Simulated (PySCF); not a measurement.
Job file and geometry (Å, from PBE0-D3(BJ)/def2-SVP) of an NMR shielding run on SMILES CN[SiH2][SiH2]C/C=C\C, C₅H₁₅NSi₂, GIAO PBE0/pcSseg-1 NMR shielding, non-relativistic, gas phase (PySCF 2.14.0, density-fitted response routines); density fitting, a coarse starting grid and PySCF grid level 2 are the driver's defaults:

```
$ OMP_NUM_THREADS=1 python probes_run.py task.json out

{"job": {"kind": "nmr", "xc": "PBE0", "basis": "pcSseg-1"}, "charge": 0, "multiplicity": 1}
C     -3.265591     0.762352     1.366534
C     -3.384575     0.524861    -0.102387
C     -2.829911    -0.471084    -0.808606
C     -1.936175    -1.554423    -0.297812
Si    -0.105945    -1.132932    -0.608980
Si     0.488951     0.796185     0.596837
N      2.164464     1.169136     0.340928
C      3.256787     0.246377     0.527218
H     -2.724712     1.702450     1.570813
H     -4.259086     0.866845     1.833138
H     -2.730320    -0.043402     1.888452
H     -3.988151     1.253487    -0.656035
H     -3.007229    -0.479067    -1.890570
H     -2.151710    -2.510846    -0.802395
H     -2.060724    -1.725656     0.783620
H      0.116938    -0.901290    -2.072690
H      0.750893    -2.298917    -0.207210
H      0.093067     0.565326     2.035473
H     -0.288149     1.983673     0.125229
H      2.433367     2.143151     0.425268
H      2.938411    -0.773874     0.258370
H      4.107325     0.494172    -0.130186
H      3.640917     0.198529     1.565582
```

Q: Write the output of this run.

A: 
```
coarse grid: 19040 points
cycle   1  E = -832.5775234359  dE =  4.045e-01  |g| = 4.884e-01  |ddm| = 4.150e+00
cycle   2  E = -832.5500610854  dE =  2.746e-02  |g| = 6.038e-01  |ddm| = 1.055e+00
cycle   3  E = -832.6372249597  dE = -8.716e-02  |g| = 6.843e-02  |ddm| = 6.487e-01
cycle   4  E = -832.6380057732  dE = -7.808e-04  |g| = 3.170e-02  |ddm| = 8.756e-02
cycle   5  E = -832.6382354615  dE = -2.297e-04  |g| = 5.652e-03  |ddm| = 3.302e-02
cycle   6  E = -832.6382428984  dE = -7.437e-06  |g| = 1.218e-03  |ddm| = 7.099e-03
final grid: 171464 points
cycle   7  E = -832.6820370983  dE = -4.280e-05  |g| = 8.530e-03  |ddm| = 3.296e-02
cycle   8  E = -832.6820279539  dE =  9.144e-06  |g| = 1.053e-02  |ddm| = 1.727e-02
cycle   9  E = -832.6820556899  dE = -2.774e-05  |g| = 8.005e-04  |ddm| = 9.687e-03
cycle  10  E = -832.6820558053  dE = -1.154e-07  |g| = 3.243e-04  |ddm| = 9.442e-04
cycle  11  E = -832.6820558280  dE = -2.273e-08  |g| = 7.332e-05  |ddm| = 2.945e-04
cycle  12  E = -832.6820558290  dE = -9.347e-10  |g| = 3.864e-05  |ddm| = 8.702e-05
cycle  13  E = -832.6820558293  dE = -3.647e-10  |g| = 7.119e-06  |ddm| = 3.839e-05
converged SCF energy = -832.6820558293

GIAO shielding tensors (ppm)
atom      isotropic    diamagn.    paramagn.     s11        s22        s33       span
  0 C      169.085     249.538     -80.453    151.719    175.645    179.890     28.172
  1 C       52.640     254.843    -202.203    -60.705     61.548    157.078    217.783
  2 C       50.016     258.391    -208.376    -65.061     62.519    152.588    217.649
  3 C      174.605     255.453     -80.847    154.831    177.695    191.290     36.459
  4 Si     422.651     883.758    -461.107    379.622    417.000    471.330     91.708
  5 Si     397.387     883.104    -485.717    332.429    375.334    484.397    151.968
  6 N      261.934     323.541     -61.607    223.575    253.721    308.506     84.930
  7 C      151.302     241.830     -90.527    128.818    140.073    185.017     56.199
  8 H       29.923      31.497      -1.574     26.007     28.505     35.256      9.249
  9 H       29.741      25.620       4.121     25.390     26.883     36.950     11.560
 10 H       29.624      32.557      -2.933     26.150     30.519     32.204      6.053
 11 H       25.854      29.347      -3.493     23.265     25.874     28.421      5.156
 12 H       25.617      31.162      -5.544     22.881     25.980     27.991      5.110
 13 H       29.638      29.900      -0.262     24.812     27.330     36.773     11.962
 14 H       29.475      33.009      -3.534     25.967     28.732     33.725      7.758
 15 H       27.466      32.020      -4.554     23.952     26.190     32.256      8.304
 16 H       26.968      31.577      -4.609     23.007     25.961     31.936      8.929
 17 H       26.338      32.584      -6.246     21.681     26.545     30.789      9.108
 18 H       26.561      33.311      -6.751     22.520     26.799     30.363      7.843
 19 H       31.770      32.136      -0.366     21.193     30.714     43.402     22.209
 20 H       28.916      30.137      -1.222     23.955     29.342     33.450      9.495
 21 H       28.550      26.882       1.667     23.734     26.062     35.854     12.120
 22 H       28.593      27.086       1.507     23.748     26.137     35.896     12.148
```

Q: Turn these shieldings into chemical shifts. Shifts are taken against calculated references (same method and geometry level): ¹³C (184.41 ppm), ²⁹Si (351.99 ppm), ¹H (31.27 ppm) vs TMS; ¹⁵N (265.67 ppm) against NH3.

A: Averaging equivalent atoms: C 2: 134.4; C 1: 131.8; C 7: 33.1; C 0: 15.3; C 3: 9.8; Si 5: -45.4; Si 4: -70.7; N 6: 3.7; H 12: 5.65; H 11: 5.41; H 17/18: 4.82; H 15/16: 4.05; H 20/21/22: 2.58; H 13/14: 1.71; H 8/9/10: 1.50; H 19: -0.50 ppm. Experimental scales use liquid or dissolved standards, which lie at an offset from isolated NH3 (liquid NH3: subtract about 20 ppm).

Size and cost of the density-fitted run: 225 basis functions, 81 s wall time on 1 thread of an Arm Neoverse N1, shared host; peak memory 1.1 GiB.
